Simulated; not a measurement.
Born–Oppenheimer molecular dynamics of Cl2H2Sn (5 atoms, charge 0, multiplicity 1). It starts at the highest image of a converged band. Of that band: Neighbouring images differ by up to 1.5 eV, so the band resolves the path poorly. A vibrational analysis at the climbing image gives one clearly imaginary mode, 1252i cm⁻¹: a first-order saddle point.

Method: RKS PBE-D4/def2-SVP.

```
ensemble                      : NVE (velocity Verlet)
time step                     : 0.5 fs
steps asked                   : 200
starting velocities drawn for : 100 K
seed                          : 4560
```

Frames 1 fs apart, positions in Å.

Velocities at 40.0 fs (Å/ps):

```
Sn -0.44 -2.67 0.45
H 81.62 8.25 -76.54
H -91.88 13.15 77.51
Cl 0.82 3.36 -2.19
Cl 0.93 4.96 0.65
```

```xyz
5
Properties=species:S:1:pos:R:3 time_fs=40.0 energy_less_start_eV=-1.507 T=3986
Sn 0.167 0.402 -0.336
H 0.580 -1.169 0.170
H 0.158 2.004 -0.967
Cl -2.142 0.243 -0.977
Cl 0.322 1.537 1.744
5
Properties=species:S:1:pos:R:3 time_fs=41.0 energy_less_start_eV=-1.429 T=3785
Sn 0.167 0.400 -0.335
H 0.664 -1.161 0.091
H 0.070 2.016 -0.893
Cl -2.141 0.246 -0.979
Cl 0.323 1.542 1.744
5
Properties=species:S:1:pos:R:3 time_fs=42.0 energy_less_start_eV=-1.351 T=3582
Sn 0.166 0.397 -0.335
H 0.751 -1.155 0.008
H -0.009 2.024 -0.828
Cl -2.140 0.249 -0.981
Cl 0.324 1.547 1.745
5
Properties=species:S:1:pos:R:3 time_fs=43.0 energy_less_start_eV=-1.274 T=3386
Sn 0.165 0.395 -0.334
H 0.841 -1.150 -0.079
H -0.079 2.031 -0.772
Cl -2.139 0.253 -0.983
Cl 0.325 1.552 1.746
5
Properties=species:S:1:pos:R:3 time_fs=44.0 energy_less_start_eV=-1.198 T=3190
Sn 0.165 0.392 -0.334
H 0.933 -1.145 -0.169
H -0.139 2.037 -0.727
Cl -2.139 0.255 -0.985
Cl 0.326 1.556 1.748
5
Properties=species:S:1:pos:R:3 time_fs=45.0 energy_less_start_eV=-1.120 T=2987
Sn 0.164 0.390 -0.333
H 1.025 -1.137 -0.262
H -0.189 2.042 -0.691
Cl -2.138 0.258 -0.987
Cl 0.327 1.561 1.749
5
Properties=species:S:1:pos:R:3 time_fs=46.0 energy_less_start_eV=-1.038 T=2775
Sn 0.163 0.388 -0.332
H 1.115 -1.125 -0.356
H -0.230 2.046 -0.666
Cl -2.137 0.261 -0.989
Cl 0.328 1.565 1.751
5
Properties=species:S:1:pos:R:3 time_fs=47.0 energy_less_start_eV=-0.956 T=2565
Sn 0.162 0.386 -0.332
H 1.200 -1.105 -0.452
H -0.260 2.049 -0.651
Cl -2.137 0.263 -0.991
Cl 0.329 1.570 1.753
5
Properties=species:S:1:pos:R:3 time_fs=48.0 energy_less_start_eV=-0.882 T=2375
Sn 0.161 0.384 -0.331
H 1.279 -1.077 -0.547
H -0.279 2.051 -0.646
Cl -2.136 0.265 -0.993
Cl 0.330 1.574 1.755
5
Properties=species:S:1:pos:R:3 time_fs=49.0 energy_less_start_eV=-0.824 T=2225
Sn 0.160 0.382 -0.330
H 1.349 -1.038 -0.641
H -0.287 2.050 -0.651
Cl -2.136 0.266 -0.995
Cl 0.331 1.578 1.758
5
Properties=species:S:1:pos:R:3 time_fs=50.0 energy_less_start_eV=-0.789 T=2134
Sn 0.159 0.380 -0.330
H 1.410 -0.990 -0.733
H -0.284 2.047 -0.666
Cl -2.136 0.268 -0.997
Cl 0.332 1.581 1.760
5
Properties=species:S:1:pos:R:3 time_fs=51.0 energy_less_start_eV=-0.780 T=2111
Sn 0.158 0.378 -0.329
H 1.460 -0.932 -0.820
H -0.271 2.042 -0.691
Cl -2.135 0.269 -0.999
Cl 0.334 1.585 1.763
```

Of the whole run (100 fs, mean temperature of the second half 2766 K): The conserved energy stayed within 0.28 meV per atom of its start (net change -0.019 meV per atom), so the integration is sound. The system heated up, since it started high on the potential surface and ran downhill. A run of 0.1 ps of so small a system gives no equilibrium averages. The orbitals stay closed-shell, which can raise the energy where a bond breaks towards radicals; this wasn't checked here.

Run time: 6 min on 1 CPU thread of a shared host.
